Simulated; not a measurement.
Reactions of `C[S][Zn][OH]`.

Program: an electronic-structure code. Geometries: PBE0-D4/def2-TZVP. ΔE: electronic, gas phase. CBS: MP2 limit from def2 TZ/QZ plus the TZ coupled-cluster correction, frozen cores. This one scheme is used for every species. def2 core potentials past Kr. For Br, Ge, In, Te outer-core shells are correlated without core-valence functions, which leaves a few kJ/mol of doubt a bond. Scalar relativity is left out up to krypton. Each species was taken in one conformer, which may not be the lowest. Close contacts that the SMILES don't draw, and that count in the energies: Br···B 2.32 Å in `BCBr`; O···B 1.68 Å in `BCO`.

```
                                                                                                                               reaction  HF/CBS(def2) (kJ/mol)  CCSD(T)/CBS(def2) (kJ/mol)
                                                                                         `C[S][Zn][OH]` + BH₃ → `[BH2][Zn][OH]` + CH₃SH                    103                          89
                                                                                       `C[S][Zn][OH]` + `BCBr` → `C[S][Zn][Br]` + `BCO`                    -75                         -52
`C[S][Zn][OH]` + `FC(F)(F)C1=CC(C(F)(F)F)=[O+][In-]([F])([F])[O]1` → `[OH][Zn-]1[O]C(C(F)(F)F)=CC(C(F)(F)F)=[O+]1` + `C[S][In]([F])[F]`                    -12                          -3
                                                                                    `C[S][Zn][OH]` + `COBCl` → `C[O][Zn][OH]` + `CSBCl`                    133                         114
                                                                        `C[S][Zn][OH]` + `C=C(N)[TeH]` → `C=C(N)[Te]C` + `[OH][Zn][SH]`                    -30                         -39
                                                        `C[S][Zn][OH]` + `[NH2][GeH]([F])[Cl]` → `C[NH][GeH]([F])[Cl]` + `[OH][Zn][SH]`                      8                          15
```

Largest T1 diagnostic: 0.017, for `C[O][Zn][OH]`.

Wall-clock times of runs on species here (4 to 17 atoms): PBE0-D4/def2-TZVP relaxation (18 runs), 2 s to 3 min each on 2 to 11 threads, plus one NVIDIA H100 GPU for 3 of the runs; PBE0-D4/def2-TZVP vibrational analysis (13 runs), 3.5 s to 4.4 min each on 2 to 4 threads, plus one NVIDIA H100 GPU for one of the runs. They ran on various AMD EPYC, Arm Neoverse and Intel Xeon processors (where recorded). Some hosts and some GPUs were shared, and the program was a development build.
